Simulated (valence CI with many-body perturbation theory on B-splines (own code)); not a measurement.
**E1 line list for Pa XXVI**

Computed by configuration interaction combined with many-body perturbation theory (CI+MBPT): six valence electrons over a frozen Dirac-Fock core [Kr] 4d10 4f14, radial functions for each j: 9 s, 9 p, 8 d, 6 f, 3 g, 1 h, with the one-electron correlation potential Σ1 (screened to all orders), the two-electron term Σ2, the three-electron term Σ3, Breit, model QED; selected single and double excitations, second order for the rest, scaled by the run's own slope (own B-spline code, finite nucleus).

No measured spectrum was set against this ion. As an estimate, levels hold to about 250 cm⁻¹ or 0.2 % of their energy and the worst to 1 %, as in measured heavy ions of charge 2 to 7; those with d or f electrons hold less well. Among the levels kept, up to 280 cm⁻¹ of a level comes from second order outside the variational space, and about a tenth of that is noise between levels of different J, which matters for small intervals. The list stops below the first excitations out of the core.

Lines 1 to 29 of 29 in falling wavelength, among levels below 1104400 cm⁻¹, chosen from the strongest by gf and those to the six lowest levels. Wavelengths and rates use the calculated energies, so an error of 2000 cm⁻¹ moves a line at 206.0 nm by 4.1 % and its rate by three times that or more. Electric multipoles are in the length gauge, E1 and E2 with the static RPA response of the core. Weak lines are less certain than strong ones. Lines between different terms over intervals too small for the method are left out, as are lines whose strength nearly cancels. The highest levels of a list are the least certain.

Levels are named by their leading jj configuration (3d3/2^4 stands for four electrons in 3d with j = 3/2), which in mixed levels can hold well under half, so a name can repeat and another be missing.

| λ vac (nm) | Upper | Lower | A (s⁻¹) | S (a.u.) |
| --- | --- | --- | --- | --- |
| 206.0 | (5s^2 5p3/2^4) J=0 | (5s^2 5p1/2^2 5p3/2 5d5/2) J=1 | 1.59e+04 | 6.86e-05 |
| 148.2 | (5s 5p1/2^2 5p3/2^3) J=1 | (5s^2 5p3/2^4) J=0 | 2.31e+05 | 1.11e-03 |
| 47.95 | (5s^2 5p3/2^4) J=0 | (5s^2 5p1/2^2 5p3/2 5d3/2) J=1 | 4.33e+05 | 2.36e-05 |
| 35.00 | (5s^2 5p1/2^2 5p3/2 5d3/2) J=2 | (5s^2 5p1/2 5p3/2^3) J=2 | 7.39e+06 | 7.81e-04 |
| 33.46 | (5s^2 5p1/2^2 5p3/2 5d3/2) J=1 | (5s^2 5p1/2 5p3/2^3) J=2 | 6.46e+07 | 3.58e-03 |
| 32.98 | (5s^2 5p1/2^2 5p3/2 5d3/2) J=3 | (5s^2 5p1/2 5p3/2^3) J=2 | 1.98e+06 | 2.46e-04 |
| 32.58 | (5s^2 5p1/2^2 5p3/2 5d3/2) J=2 | (5s^2 5p1/2 5p3/2^3) J=1 | 5.91e+06 | 5.04e-04 |
| 31.27 | (5s^2 5p1/2^2 5p3/2 5d3/2) J=0 | (5s^2 5p1/2 5p3/2^3) J=1 | 1.43e+07 | 2.16e-04 |
| 31.25 | (5s^2 5p1/2^2 5p3/2 5d3/2) J=1 | (5s^2 5p1/2 5p3/2^3) J=1 | 5.47e+06 | 2.47e-04 |
| 25.88 | (5s^2 5p1/2^2 5p3/2 5d5/2) J=2 | (5s^2 5p1/2 5p3/2^3) J=2 | 2.49e+08 | 1.06e-02 |
| 24.53 | (5s^2 5p1/2^2 5p3/2 5d5/2) J=2 | (5s^2 5p1/2 5p3/2^3) J=1 | 2.81e+08 | 1.02e-02 |
| 22.46 | (5s^2 5p1/2^2 5p3/2 5d5/2) J=3 | (5s^2 5p1/2 5p3/2^3) J=2 | 3.63e+03 | 1.42e-07 |
| 21.79 | (5s^2 5p1/2^2 5p3/2 5d5/2) J=1 | (5s^2 5p1/2 5p3/2^3) J=2 | 3.62e+08 | 5.55e-03 |
| 20.83 | (5s^2 5p1/2^2 5p3/2 5d5/2) J=1 | (5s^2 5p1/2 5p3/2^3) J=1 | 5.09e+07 | 6.81e-04 |
| 19.13 | (5s 5p1/2^2 5p3/2^3) J=2 | (5s^2 5p1/2 5p3/2^3) J=2 | 6.07e+09 | 1.05e-01 |
| 18.39 | (5s 5p1/2^2 5p3/2^3) J=2 | (5s^2 5p1/2 5p3/2^3) J=1 | 7.81e+09 | 1.20e-01 |
| 17.40 | (5s 5p1/2^2 5p3/2^3) J=1 | (5s^2 5p1/2 5p3/2^3) J=2 | 1.91e+10 | 1.49e-01 |
| 16.78 | (5s 5p1/2^2 5p3/2^3) J=1 | (5s^2 5p1/2 5p3/2^3) J=1 | 4.61e+09 | 3.22e-02 |
| 13.03 | (5s^2 5p1/2^2 5p3/2 5d3/2) J=1 | (5s^2 5p1/2^2 5p3/2^2) J=0 | 3.65e+09 | 1.20e-02 |
| 12.55 | (5s^2 5p1/2^2 5p3/2 5d3/2) J=2 | (5s^2 5p1/2^2 5p3/2^2) J=2 | 8.10e+09 | 3.95e-02 |
| 12.35 | (5s^2 5p1/2^2 5p3/2 5d3/2) J=1 | (5s^2 5p1/2^2 5p3/2^2) J=2 | 1.37e+10 | 3.82e-02 |
| 12.28 | (5s^2 5p1/2^2 5p3/2 5d3/2) J=3 | (5s^2 5p1/2^2 5p3/2^2) J=2 | 6.11e+07 | 3.91e-04 |
| 11.14 | (5s^2 5p1/2^2 5p3/2 5d5/2) J=2 | (5s^2 5p1/2^2 5p3/2^2) J=2 | 5.33e+10 | 1.82e-01 |
| 10.78 | (5s^2 5p1/2^2 5p3/2 5d5/2) J=1 | (5s^2 5p1/2^2 5p3/2^2) J=0 | 1.52e+11 | 2.82e-01 |
| 10.46 | (5s^2 5p1/2^2 5p3/2 5d5/2) J=3 | (5s^2 5p1/2^2 5p3/2^2) J=2 | 3.72e+11 | 1.47e+00 |
| 10.31 | (5s^2 5p1/2^2 5p3/2 5d5/2) J=1 | (5s^2 5p1/2^2 5p3/2^2) J=2 | 5.49e+10 | 8.91e-02 |
| 9.674 | (5s 5p1/2^2 5p3/2^3) J=2 | (5s^2 5p1/2^2 5p3/2^2) J=2 | 2.78e+11 | 6.22e-01 |
| 9.582 | (5s 5p1/2^2 5p3/2^3) J=1 | (5s^2 5p1/2^2 5p3/2^2) J=0 | 1.88e+11 | 2.45e-01 |
| 9.209 | (5s 5p1/2^2 5p3/2^3) J=1 | (5s^2 5p1/2^2 5p3/2^2) J=2 | 2.35e+11 | 2.71e-01 |

Run time: the run behind this took 7.3 min of wall time on one thread of Intel Xeon at 2.3 GHz. The host was shared with other jobs, which can slow a run.
